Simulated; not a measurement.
Cm LXXVIII, configuration [Ar] 3d1 (the NIST ground configuration).

Method: non-relativistic Kohn-Sham, PBE, spin-polarised, spherical densities, point nucleus; open shells are filled with parallel spins first (spin-orbit coupling, left out, can overturn this in heavy ions); relativity is left out, which matters for an element this heavy; computed with a radial shooting solver on a logarithmic mesh with Libxc functionals.

Energy parts (eV):
part                       energy
total                  -577532.47
kinetic                 577506.54
electron-nucleus      -1202662.14
Hartree                  53626.75
exchange-correlation     -6003.61

Orbitals (lengths in bohr, moments of r in powers of bohr; <r^-3> diverges for s and p1/2; r(max) is where P^2 peaks):
| orbital | occ. | eigenvalue (eV) | <r^-3> | r(max) | <r> |
|---|---|---|---|---|---|
| 1s up | 1 | -116303.4 | - | 0.01046 | 0.01574 |
| 1s down | 1 | -116303.3 | - | 0.01046 | 0.01574 |
| 2s up | 1 | -25546.57 | - | 0.05627 | 0.06521 |
| 2s down | 1 | -25536.73 | - | 0.05626 | 0.06520 |
| 2p up | 3 | -25016.26 | 32630 | 0.04352 | 0.05495 |
| 2p down | 3 | -25009.30 | 32640 | 0.04352 | 0.05494 |
| 3s up | 1 | -10424.98 | - | 0.1464 | 0.1534 |
| 3s down | 1 | -10417.43 | - | 0.1465 | 0.1535 |
| 3p up | 3 | -10209.45 | 8592 | 0.1365 | 0.1443 |
| 3p down | 3 | -10200.74 | 8575 | 0.1365 | 0.1443 |
| 3d up | 1 | -9866.061 | 1590 | 0.1049 | 0.1235 |
| 3d down | 0 | -9853.781 | 1588 | 0.1049 | 0.1236 |

The highest occupied level is 3d up at -9866.1 eV. Virial ratio -V/T = 2.00004. Spin moment in Bohr magnetons: 1. For comparison, the ionisation energy in NIST's Atomic Spectra Database is 10220 eV (theoretical). In exact Kohn-Sham theory the highest level is minus the ionisation energy, but local and semilocal functionals leave it too shallow, through self-interaction and a potential that decays too fast; potentials with the right tail come closer. Summed over all electrons, <r^2> = 0.2473 bohr^2, which gives a Langevin (diamagnetic) susceptibility term of -0.196 x 10^-6 cm^3/mol. The density falls to 0.001 e/bohr^3 at r = 0.47 bohr. The spin density at the nucleus is -5.93 e/bohr^3 (1s -1.22, 2s -19.40, 3s 14.69). The electron density at the nucleus is 6.379e+05 e/bohr^3.

The calculation behind this took 0.1 s on one thread (processor not recorded).
